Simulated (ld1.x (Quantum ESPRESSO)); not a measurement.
**Logarithmic derivatives: platinum (Pt), PAW**

```
Element                 : Pt (Z = 78)
Generator               : ld1.x (Quantum ESPRESSO) 7.5
Type                    : PAW
Functional              : PBE
Relativity              : scalar-relativistic
Frozen core             : [Kr] 4d10
Valence charge          : 32
Reference configuration : 4f14 5s2 5p6 5d9 6s1 6p0
Partial waves           : 5s (bound): rcut 1.35, rcutus 1.65 bohr; 6s (bound): rcut 1.35, rcutus 1.65 bohr; 5p (bound): rcut 1.55, rcutus 2.00 bohr; 6p (bound, empty): rcut 1.55, rcutus 2.00 bohr; 5d (bound): rcut 1.80, rcutus 2.15 bohr; 5d channel at 0.95 Ry: rcut 1.80, rcutus 2.15 bohr; 4f (bound): rcut 0.65, rcutus 0.85 bohr; 4f channel at -2.6 Ry: rcut 0.65, rcutus 0.85 bohr
Local potential         : all-electron potential smoothed inside 1.60 bohr (lloc = -1)
Core correction         : a·sin(br)/r model core, default radius (ld1.x builds one for every PAW set, though the input has nlcc=.false.)
Augmentation charge     : GAUSS, radius 0.50 bohr
```

The phase is arctan(r·u′/u) with u = r·R(r), unwrapped; energies in Ry, scanned from -9 to 5 Ry. A pole is an energy at which the radial function vanishes at the test radius. The pseudo phase is shifted by a multiple of π to meet the all-electron one at the reference energy, and phase errors are pseudo minus all-electron; the curves can meet again beyond the range given. Levels narrower than the energy grid can be missing from the lists of poles. n/a: not evaluated, since a narrow level or a reset projector energy made the automatic matching unsafe.

| channel | radius (bohr) | reference energy (Ry) | poles, all-electron | poles, pseudo | unbroken range about the reference energy with phases within 0.05 rad | phase error 1 Ry above the reference energy (rad) |
| --- | --- | --- | --- | --- | --- | --- |
| s | 2.34 | -0.42 | -7.45, 2.96 | -7.45, 2.96 | the whole range | +0.000 |
| p | 2.34 | -0.06 | -4.01 | -4.78, -4.01, 4.44 | -4.2 to 1.1 | -0.035 |
| d | 2.34 | -0.45 | 0.22 | -7.80, 0.14, 0.55 | -0.7 to 0.4 | -3.048 |
| f | 2.34 | -5.15 | 4.63 | 4.67 | n/a | n/a |

The ghost test of this file was not conclusive. Its overlap operator is not positive definite in a basis up to 400 Ry (lowest eigenvalue p -0.33, d -1.06), so the file is unfit for use: the generalised eigenproblem breaks down once the basis is large enough, and its test numbers describe a broken file.

Phases in the f channel:

| E (Ry) | all-electron | pseudo |
| --- | --- | --- |
| -9.00 | 1.437 | 1.437 |
| -8.76 | 1.435 | 1.435 |
| -8.52 | 1.434 | 1.434 |
| -8.28 | 1.432 | 1.432 |
| -8.04 | 1.430 | 1.430 |
| -7.80 | 1.428 | 1.428 |
| -7.56 | 1.427 | 1.427 |
| -7.32 | 1.425 | 1.425 |
| -7.08 | 1.422 | 1.422 |
| -6.84 | 1.420 | 1.420 |
| -6.60 | 1.418 | 1.418 |
| -6.36 | 1.415 | 1.415 |
| -6.12 | 1.413 | 1.413 |
| -5.88 | 1.410 | 1.410 |
| -5.64 | 1.407 | 1.407 |
| -5.40 | 1.403 | 1.403 |
| -5.16 | 1.345 | 1.346 |
| -4.92 | -1.741 | -1.741 |
| -4.68 | -1.745 | -1.745 |
| -4.44 | -1.749 | -1.749 |
| -4.20 | -1.753 | -1.753 |
| -3.96 | -1.757 | -1.757 |
| -3.72 | -1.762 | -1.762 |
| -3.48 | -1.766 | -1.766 |
| -3.24 | -1.771 | -1.771 |
| -3.00 | -1.777 | -1.777 |
| -2.76 | -1.783 | -1.783 |
| -2.52 | -1.789 | -1.789 |
| -2.28 | -1.796 | -1.796 |
| -2.04 | -1.804 | -1.804 |
| -1.80 | -1.812 | -1.812 |
| -1.56 | -1.822 | -1.822 |
| -1.32 | -1.832 | -1.832 |
| -1.08 | -1.844 | -1.844 |
| -0.84 | -1.858 | -1.858 |
| -0.60 | -1.873 | -1.873 |
| -0.36 | -1.892 | -1.892 |
| -0.12 | -1.913 | -1.913 |
| 0.12 | -1.940 | -1.940 |
| 0.36 | -1.972 | -1.972 |
| 0.60 | -2.012 | -2.012 |
| 0.84 | -2.065 | -2.065 |
| 1.08 | -2.137 | -2.137 |
| 1.32 | -2.239 | -2.238 |
| 1.56 | -2.392 | -2.390 |
| 1.80 | -2.634 | -2.630 |
| 2.04 | -3.007 | -3.000 |
| 2.28 | -3.475 | -3.465 |
| 2.52 | -3.879 | -3.870 |
| 2.76 | -4.148 | -4.141 |
| 3.00 | -4.319 | -4.313 |
| 3.24 | -4.433 | -4.427 |
| 3.48 | -4.512 | -4.508 |
| 3.72 | -4.572 | -4.568 |
| 3.96 | -4.619 | -4.614 |
| 4.20 | -4.657 | -4.652 |
| 4.44 | -4.689 | -4.685 |
| 4.68 | -4.718 | -4.713 |
| 4.92 | -4.745 | -4.739 |

The calculation behind this took 1.9 s of wall time on one thread (processor not recorded).
